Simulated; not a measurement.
Reaction (substitution at a C–S bond): `BCSCF` + `O=CO` → `O=COCF` + `BCS`

Gas-phase electronic energies from the program, PBE0-D4/def2-TZVP geometries. CCSD(T)/CBS is the MP2 limit (def2-TZVPP, def2-QZVPP) plus CCSD(T) − MP2 in def2-TZVPP, frozen cores. This one scheme is used for every species. DFT in def2-TZVPP. One conformer a species, not always the lowest.

Problem. Is it downhill or uphill in electronic energy at CCSD(T)/CBS, and by how much? (Estimate.)

Solution. The program gave: Uphill: ΔE = +6.7 kcal/mol.

Problem. What do these levels give: r2SCAN-D4, PBE0-D4, PBE0, MP2/def2-TZVPP, HF/def2-QZVPP, HF/CBS(def2)? (An estimate is asked.)

Solution. The calculation gave: r2SCAN-D4 7.0, PBE0-D4 7.3, PBE0 7.0, MP2/def2-TZVPP 6.9, HF/def2-QZVPP 3.0, HF/CBS(def2) 3.0 kcal/mol.

Largest T1 diagnostic among the species: 0.016.

In def2-TZVPP, CCSD(T) changes the Hartree–Fock value by +2.3 kcal/mol (the triples alone add +0.4 kcal/mol) and MP2 changes it by +3.9 kcal/mol. From PBE to PBE0 (25 % exact exchange), in def2-TZVPP and without D4, ΔE moves by −0.8 kcal/mol.

Wall-clock times of runs on species here: CCSD(T)/def2-QZVPP single point (2 runs), 16 s to 8 min each. They ran on 2 threads of AMD EPYC or AMD EPYC 7R13, plus one NVIDIA H100 GPU for one of the runs. Shared hosts and GPUs; development build.
